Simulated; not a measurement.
Coupled-cluster diagnostics for W(CMe)(NH2)3 (C2H9N3W).

Geometry of the singlet (r2SCAN-D4/def2-SVP):

Cartesian coordinates in Å:
```
W 0.467 0.327 -0.465
C -0.649 -0.454 0.646
C -1.585 -1.109 1.578
H -1.051 -1.597 2.412
H -2.291 -0.383 2.019
H -2.184 -1.885 1.071
N -0.735 1.035 -1.857
H -0.383 1.553 -2.664
H -1.747 0.966 -1.918
N 1.626 -1.164 -1.029
H 2.395 -1.032 -1.689
H 1.589 -2.140 -0.749
N 1.331 1.683 0.674
H 2.046 2.317 0.313
H 1.172 1.882 1.657
```

In the def2 sets W takes a core potential; there is no spin–orbit coupling. Correlated methods freeze 5 core orbitals; core or outer-core shells of W are correlated, in sets that lack core-valence functions.

(1) Estimate the CCSD(T) correlation energy, the shares of MP2 and (T), T1 and the reference's ⟨S²⟩ for: charge 0, singlet, own geometry in def2-SVP; charge 1, doublet, vertical in def2-SVP; and the rough time on 2 threads of AMD EPYC 7R13 on a shared host and a share (18 GiB) of an NVIDIA H100 80GB HBM3.

Answers

(1) 
```json
{"state": "charge 0, singlet, own geometry", "basis": "def2-SVP", "correlation (eV)": "-33.682", "MP2 share (%)": "96.2", "(T) share (%)": "4.1", "T1": "0.018", "⟨S²⟩ (pure)": "0.00 (0.00)", "wall time": "3.5 s", "remarks": "restricted SCF unstable"}
{"state": "charge 1, doublet, vertical", "basis": "def2-SVP", "correlation (eV)": "-32.649", "MP2 share (%)": "93.4", "(T) share (%)": "4.1", "T1": "0.035", "⟨S²⟩ (pure)": "0.94 (0.75)", "wall time": "5.5 s", "remarks": "spin-contaminated"}
```
Customary marks for T1 are 0.02 (closed shells), 0.045 (open shells) and about 0.05 (3d metals). T1 exceeds 0.02 in 1 of 2 rows and 0.045 in 0; the higher it lies, the less the single-reference result can be trusted.
